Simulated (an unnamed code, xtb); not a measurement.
One start relaxed at several levels (xtb for GFN2-xTB, else the unnamed code in def2-TZVP with def2 ECPs; the unnamed code runs restricted): WHF5, start shape: trigonal prismatic.

```xyz
7

W      0.0063     0.0381    -0.0022
H      0.3338     2.0183    -0.1174
F     -0.9016     0.6421     2.0015
F      1.9301     0.1283     1.2205
F     -0.5471     0.3243    -2.1968
F     -1.8266    -1.3187    -0.0624
F      1.0051    -1.8324    -0.8434
```
Charge 0, spin multiplicity 1.

The start has about Cs symmetry, which a relaxation tends to keep; saddle points are then followed down their imaginary modes, and whether a run stops on one can hang on numerical noise. Bonds are judged by distance (1.2 times the sum of covalent radii, 1.32 for bridging hydrogen, 1.5 where pieces are held stiffly; atoms across a flat four-ring of two O, N, S or halogen bridges, and doubly bridged s-block atoms, are not joined).

| level | first stationary point | lowering from it (kcal/mol) | final structure | point group | F–W bonds (Å) | W–H bonds (Å) | lowest mode (cm⁻¹) | rough cost (core-s, shared machine) |
|---|---|---|---|---|---|---|---|---|
| GFN2-xTB | first-order saddle, 81i cm⁻¹ | 8.7 | same bonds, octahedral, trans F/F, F/F, F/H | C4v | 1.802 to 1.885 | 1.736 | 107 | - |
| PBE | minimum | 0.0 | same bonds, distorted trigonal prismatic | Cs | 1.864 to 1.869 | 1.706 | 32 | 100 |
| B3LYP (VWN5) | minimum | 0.0 | same bonds, distorted trigonal prismatic | Cs | ? | ? | 23 | 200 |

Q: Estimate the withheld B3LYP (VWN5) entries.

A: 
- B3LYP (VWN5), F–W bonds (Å): 1.855 to 1.860
- B3LYP (VWN5), W–H bonds (Å): 1.694

Spin–orbit coupling is left out, which matters for heavy atoms.
